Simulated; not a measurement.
The polonium ion Po15+, configuration [Xe] 4f14 5d1. Method: scalar-relativistic Kohn-Sham, exchange-only LDA, spin-polarised, spherical densities, point nucleus; open shells are filled with parallel spins first (spin-orbit coupling, left out, can overturn this in heavy ions); computed with a radial shooting solver on a logarithmic mesh with Libxc functionals.

Normalised radial functions P(r) = r R(r), r in bohr:

r	5d down
0.002645	0.0002
0.003472	0.0005
0.004557	0.0010
0.005981	0.0020
0.007851	0.0041
0.01031	0.0082
0.01353	0.0163
0.01761	0.0310
0.02312	0.0584
0.03035	0.1053
0.03983	0.1789
0.05228	0.2804
0.06862	0.3930
0.09007	0.4672
0.1182	0.4204
0.154	0.1886
0.2021	-0.2184
0.2652	-0.5971
0.3482	-0.6398
0.457	-0.1880
0.5998	0.5561
0.7873	1.1211
1.033	1.1438
1.346	0.7305
1.766	0.2743
2.318	0.0545
3.043	0.0048

5d down (empty): eigenvalue -287.78 eV, 2 radial nodes at r = 0.176, 0.492 bohr, <r> = 0.967 bohr, 90 % of the charge inside 1.38 bohr.

Run time: the calculation behind this took 0.29 s of wall time on one thread (processor not recorded).
